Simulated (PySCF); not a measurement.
Compound: C₉H₉N.
Atom-mapped SMILES: `[CH3:1][CH2:2][C@@:3]12[CH:4]=[CH:5][C@@H:6]1[C:7]([C:8]#[N:9])=[CH:10]2` (hydrogens: H11, H12, H13 on C1; H14, H15 on C2; H16 on C4; H17 on C5; H18 on C6; H19 on C10)

Computed by this run: PySCF, PBE0-D3(BJ)/def2-SVP geometry optimisation, gas phase; density fitting, grid level 1; the optimiser is geomeTRIC in internal coordinates, started from a GFN2-xTB structure with every atom displaced at random (about 0.01 Å).

Step 1: E = -10945.6474 eV
```
atom  x, y, z in Å  |  force x, y, z in eV/Å
C1     -2.1884   -0.5137    0.5641    0.141  -0.103   0.258
C2     -1.2990   -0.9210   -0.5972   -0.008  -0.030  -0.084
C3     -0.0112   -0.1278   -0.6886   -0.039  -0.006   0.107
C4     -0.0572    1.3931   -0.5500    0.408  -0.017   0.176
C5      0.8423    1.4325    0.4494   -0.270  -0.045  -0.235
C6      1.0476   -0.0683    0.4710   -0.021  -0.121   0.105
C7      2.0259   -0.6399   -0.5525   -0.020   0.138   0.002
C8      3.4137   -0.9011   -0.4605    0.328  -0.073   0.096
N9      4.5523   -1.0964   -0.3270   -0.240   0.023  -0.067
C10     1.1225   -0.6687   -1.5493   -0.089   0.009  -0.119
H11    -1.7013   -0.7222    1.5338   -0.049  -0.039  -0.108
H12    -3.1470   -1.0538    0.5503    0.023   0.023  -0.015
H13    -2.3901    0.5642    0.5553   -0.131   0.116  -0.081
H14    -1.8467   -0.7924   -1.5504    0.058  -0.013   0.035
H15    -1.0471   -1.9932   -0.5324   -0.029   0.003  -0.001
H16    -0.5755    2.1619   -1.1226   -0.114   0.066  -0.051
H17     1.3056    2.2397    1.0168    0.064   0.050   0.028
H18     0.9159   -0.6258    1.4117   -0.030   0.022  -0.061
H19     1.1816   -0.9368   -2.6072    0.017  -0.005   0.014
```

Step 2: E = -10945.6548 eV
```
atom  x, y, z in Å  |  force x, y, z in eV/Å
C1     -2.1954   -0.5205    0.5668    0.062   0.045   0.069
C2     -1.2957   -0.9184   -0.5920    0.000   0.018  -0.023
C3     -0.0102   -0.1203   -0.6819   -0.076  -0.045   0.027
C4     -0.0430    1.4023   -0.5521    0.082   0.016   0.010
C5      0.8508    1.4374    0.4473   -0.092   0.037   0.015
C6      1.0458   -0.0656    0.4769    0.066   0.002  -0.021
C7      2.0256   -0.6300   -0.5503   -0.024  -0.016  -0.034
C8      3.4135   -0.9039   -0.4635    0.042  -0.007   0.059
N9      4.5493   -1.1127   -0.3422   -0.033  -0.007  -0.032
C10     1.1190   -0.6635   -1.5463    0.022   0.024   0.000
H11    -1.7130   -0.7241    1.5364   -0.003  -0.003  -0.024
H12    -3.1425   -1.0785    0.5447   -0.009  -0.007  -0.004
H13    -2.4290    0.5556    0.5469   -0.039  -0.036  -0.038
H14    -1.8368   -0.7965   -1.5477    0.009   0.000  -0.001
H15    -1.0385   -1.9888   -0.5245   -0.010  -0.005   0.000
H16    -0.5648    2.1720   -1.1275   -0.018  -0.020   0.015
H17     1.3240    2.2441    1.0120    0.019  -0.006  -0.012
H18     0.9076   -0.6232    1.4145   -0.007   0.006  -0.013
H19     1.1772   -0.9354   -2.6030    0.009   0.002   0.003
```

Q: Estimate the geometry and energy of step 3. (The exact step hangs on the optimiser's Hessian estimate; all steps are aligned on step 2, rigid shifts and turns removed.)

A: E = -10945.6566 eV, largest force 0.110 eV/Å
```
atom  x, y, z in Å  |  force x, y, z in eV/Å
C1     -2.1947   -0.5229    0.5670   -0.009   0.040  -0.036
C2     -1.2897   -0.9174   -0.5892    0.014   0.009   0.012
C3     -0.0087   -0.1131   -0.6800    0.003   0.029  -0.012
C4     -0.0421    1.4094   -0.5501   -0.090   0.027  -0.056
C5      0.8458    1.4480    0.4521    0.072  -0.015   0.023
C6      1.0502   -0.0554    0.4759    0.009  -0.050   0.016
C7      2.0264   -0.6282   -0.5505    0.002   0.052  -0.022
C8      3.4109   -0.9230   -0.4639   -0.075   0.032   0.021
N9      4.5428   -1.1531   -0.3517    0.056  -0.023  -0.008
C10     1.1204   -0.6524   -1.5475    0.016  -0.020   0.023
H11    -1.7105   -0.7102    1.5372    0.017   0.020   0.019
H12    -3.1309   -1.0994    0.5471   -0.007  -0.018   0.008
H13    -2.4567    0.5465    0.5294    0.004  -0.038  -0.002
H14    -1.8291   -0.8053   -1.5463   -0.005   0.010  -0.013
H15    -1.0250   -1.9857   -0.5161   -0.005  -0.007   0.000
H16    -0.5728    2.1756   -1.1232    0.008  -0.020   0.024
H17     1.3188    2.2555    1.0169   -0.004  -0.019  -0.018
H18     0.9097   -0.6143    1.4114   -0.007  -0.008   0.026
H19     1.1790   -0.9242   -2.6039    0.000   0.000  -0.005
```

The energy changes by -0.0018 eV. The first-order estimate −F·Δx gives -0.0040 eV and the mean of the old and new forces, exact on a quadratic surface, -0.0018 eV. The step makes an angle of 77° with the force vector and moves no atom by more than 0.042 Å.

The cost below is that of the whole optimisation. The run took 2.4 min on one thread of an AMD EPYC 7R43, shared host with 256 logical CPUs at a one-minute load of 87, and the process peaked at 0.77 GiB of memory.
